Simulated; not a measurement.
Results of a calculation; reference values are marked as such.
Species: Rf2+. Configuration: [Rn] 5f14 7s2. Level of theory: scalar-relativistic Kohn-Sham, PBE, spin-polarised, spherical densities, finite nucleus; Fermi nuclear charge, rms radius 5.95 fm (estimated from 0.836 A^(1/3) + 0.57 fm) (a radial shooting solver on a logarithmic mesh with Libxc functionals).

Normalised radial functions P(r) = r R(r), r in bohr:

r	5f
0.0007664	0.0000
0.001047	0.0000
0.00143	0.0000
0.001954	0.0000
0.00267	0.0000
0.003647	0.0000
0.004983	0.0000
0.006807	0.0001
0.0093	0.0002
0.0127	0.0007
0.01736	0.0022
0.02371	0.0064
0.03239	0.0174
0.04426	0.0445
0.06046	0.1044
0.0826	0.2182
0.1128	0.3903
0.1542	0.5648
0.2106	0.5946
0.2877	0.3111
0.3931	-0.2797
0.537	-0.8828
0.7336	-1.1298
1.002	-0.9624
1.369	-0.6129
1.871	-0.3005
2.555	-0.1110
3.491	-0.0285
4.769	-0.0044
6.516	-0.0003
8.901	0.0000

5f: eigenvalue -36.317 eV, 1 radial node at r = 0.344 bohr, <r> = 0.936 bohr, 90 % of the charge inside 1.47 bohr.

The run behind this took 0.36 s of wall time on one thread (processor not recorded).
